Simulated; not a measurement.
Neutral bohrium inside a hard spherical wall (all orbitals vanish at R), configuration held at [Rn] 5f14 6d5 7s2 and not refilled when levels cross. All-electron calculation, scalar-relativistic Kohn-Sham, PBE, spin-polarised, spherical densities, point nucleus; open shells are filled with parallel spins first (spin-orbit coupling, left out, can overturn this in heavy ions). Program: a radial shooting solver on a logarithmic mesh with Libxc functionals. Eigenvalues in eV for spin up, with the zero of energy where the potential of the charges vanishes at infinity; a dash marks a level that is unbound or too diffuse for the functional's potential to be trusted. A positive occupied level is held by the wall or, in an anion where self-interaction has pushed it up, behind a barrier. The pressure on the wall is -dE/dV.

R (bohr) = free: E (hartree) -41569.2775; kinetic (hartree) 53656.060; e(6p) -44.190; e(5f) -35.904; e(7s) -8.077; e(6d) -5.260; e(7p, empty) -1.390; e(7d, empty) -; pressure (GPa) 0
R (bohr) = 15: E (hartree) -41569.2775; kinetic (hartree) 53656.060; e(6p) -44.190; e(5f) -35.904; e(7s) -8.077; e(6d) -5.260; e(7p, empty) -1.386; e(7d, empty) 1.312; pressure (GPa) < 0.0001
R (bohr) = 12: E (hartree) -41569.2774; kinetic (hartree) 53656.060; e(6p) -44.188; e(5f) -35.902; e(7s) -8.076; e(6d) -5.259; e(7p, empty) -1.359; e(7d, empty) 1.926; pressure (GPa) 0.000311
R (bohr) = 8: E (hartree) -41569.2747; kinetic (hartree) 53656.089; e(6p) -44.038; e(5f) -35.749; e(7s) -7.960; e(6d) -5.126; e(7p, empty) -0.861; e(7d, empty) 4.857; pressure (GPa) 0.132
R (bohr) = 7: E (hartree) -41569.2672; kinetic (hartree) 53656.153; e(6p) -43.770; e(5f) -35.472; e(7s) -7.745; e(6d) -4.890; e(7p, empty) -0.267; e(7d, empty) 6.948; pressure (GPa) 0.642
R (bohr) = 6: E (hartree) -41569.2390; kinetic (hartree) 53656.356; e(6p) -43.069; e(5f) -34.737; e(7s) -7.146; e(6d) -4.271; e(7p, empty) 1.094; e(7d, empty) 10.723; pressure (GPa) 3.31
R (bohr) = 3.5: E (hartree) -41567.9827; kinetic (hartree) 53662.391; e(6p) -32.979; e(5f) -23.415; e(7s) 6.724; e(6d) 6.352; e(7p, empty) 25.241; e(7d, empty) 53.436; pressure (GPa) 387
R (bohr) = 3: E (hartree) -41566.3249; kinetic (hartree) 53669.604; e(6p) -26.159; e(5f) -15.470; e(7s) 20.716; e(6d) 15.143; e(7p, empty) 47.058; e(7d, empty) 84.731; pressure (GPa) 1340
R (bohr) = 2.5: E (hartree) -41561.7479; kinetic (hartree) 53688.949; e(6p) -12.626; e(5f) -0.417; e(7s) 53.373; e(6d) 33.868; e(7p, empty) 93.778; e(7d, empty) 145.90; pressure (GPa) 5690
R (bohr) = 2: E (hartree) -41546.5189; kinetic (hartree) 53749.787; e(6p) 21.508; e(5f) 32.367; e(7s) 140.82; e(6d) 81.514; e(7p, empty) 207.23; e(7d, empty) 283.02; pressure (GPa) 32300
R (bohr) = 1.5: E (hartree) -41480.9155; kinetic (hartree) 53988.619; e(6p) 140.60; e(5f) 119.63; e(7s) 420.63; e(6d) 238.86; e(7p, empty) 541.24; e(7d, empty) 658.25; pressure (GPa) 280000

Cost: 11 timed runs behind this needed 0.5 to 0.61 s of wall time each (median 0.55 s), on one thread (processor not recorded).
